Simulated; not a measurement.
Relaxation path of [trisilylamine]+ (multiplicity 2). Calculation: PBE0/def2-TZVP, unrestricted.

```xyz
13

Si     0.2844     1.6603     0.4533
N      0.0343     0.0715    -0.1335
Si    -1.5374    -0.5243    -0.4586
Si     1.3208    -1.1170    -0.0387
H     -0.6576     2.5523    -0.1792
H      0.0861     1.6948     1.9268
H      1.6254     2.0413     0.1235
H     -2.3170     0.6137    -1.0372
H     -1.5296    -1.6114    -1.4052
H     -2.2876    -0.9959     0.8047
H      1.3538    -1.7711     1.3196
H      1.0460    -2.1687    -1.0347
H      2.5784    -0.4455    -0.3409
```
Charge +1, spin multiplicity 2.

Energy above the end point at the optimiser's evaluations (trial steps that it rejected included):

```
evaluation  kcal/mol
----------  --------
1              15.39
2               4.99
3               2.21
4               2.02
5               1.94
6               1.92
7               1.92
8               1.90
9               1.89
10              1.72
11              1.62
12              1.02
13              0.79
14              0.34
15              0.11
16              0.07
17              0.01
18              0.00
19              0.00
20              0.00
21              0.00
22              0.00
23              0.00
```

Distances along the way (Å):

| evaluation | Si1–N2 | N2–Si3 | Si3–H10 |
|---|---|---|---|
| 1 | 1.71 | 1.71 | 1.54 |
| 5 | 1.82 | 1.82 | 1.49 |
| 9 | 1.82 | 1.82 | 1.49 |
| 14 | 1.81 | 1.81 | 1.49 |
| 18 | 1.81 | 1.81 | 1.48 |
| 23 | 1.81 | 1.81 | 1.48 |

Outcome: the intended bonds are there; minimum (C3h). No other multiplicity that converged ends lower. <S²> = 0.76.
